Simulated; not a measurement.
Reactions of CH6AlGa, SMILES `[AlH2][CH2][GaH2]`.

Gas-phase electronic energies from the program, PBE0-D4/def2-TZVP geometries. CCSD(T)/CBS adds triple-zeta CCSD(T) − MP2 to the extrapolated MP2 energy (def2 sets, frozen cores). This one scheme is used for every species, atoms too. Double bonds are as drawn, so ΔE can hold a change between cis and trans. Open shells (•) are unrestricted, without spin–orbit coupling. Spin–orbit coupling would lower the free atoms: a little for Al, C; clearly for Ga. def2 core potentials past Kr. For Ga, Sn outer-core shells are correlated without core-valence functions, so the limit isn't a true one: a few kJ/mol of doubt a bond, and 10 to 20 or more in all where bonds break to atoms. Scalar relativity is left out up to krypton. Each species was taken in one conformer, which may not be the lowest. Close contacts that the SMILES don't draw, and that count in the energies: Ga···O 2.32 Å in `C[CH](O)[GaH2]`.

(1) Order these by ΔE at CCSD(T)/CBS, lowest first. (Best estimate.)
A. `[AlH2][CH2][GaH2]` + `BOC=N` → `N=C[O][AlH2]` + `B[CH2][GaH2]`
B. `[AlH2][CH2][GaH2]` + `PP` → `P[PH][GaH2]` + `[CH3][AlH2]`
C. `[AlH2][CH2][GaH2]` → Al• + C• + Ga• + 6 H•
D. `[AlH2][CH2][GaH2]` + `[BH2][SnH2][OH]` → `[OH][SnH2][AlH2]` + `B[CH2][GaH2]`
E. `[AlH2][CH2][GaH2]` + H₂O → `O[CH2][GaH2]` + `[AlH3]`
F. `[AlH2][CH2][GaH2]` + `CN1BC1` → `[GaH2][N]1BC1` + `C[CH2][AlH2]`
G. `[AlH2][CH2][GaH2]` + `CC(O)F` → `C[CH](O)[GaH2]` + `F[CH2][AlH2]`
H. `[AlH2][CH2][GaH2]` + `F/C=C\S` → `F/C=C/[S][AlH2]` + `[CH3][GaH2]`

Largest T1 diagnostic: 0.018, for Al•.

## Answers

(1) H (-81.1 kJ/mol), D (-65.5 kJ/mol), F (-48.6 kJ/mol), B (-37.4 kJ/mol), A (-23.9 kJ/mol), G (+137.1 kJ/mol), E (+153.6 kJ/mol), C (+2552.6 kJ/mol).

Wall-clock times of runs on species here (3 to 11 atoms): PBE0-D4/def2-TZVP relaxation (21 runs), 0.8 s to 1.9 min each on 2 to 4 threads, plus one NVIDIA H100 GPU for one of the runs; PBE0-D4/def2-TZVP vibrational analysis (20 runs), 0.8 s to 3.9 min each on 2 threads, plus one NVIDIA H100 GPU for one of the runs. They ran on various AMD EPYC, Arm Neoverse and Intel Xeon processors (where recorded). Some hosts and some GPUs were shared, so the times are rough. The program was a development build.
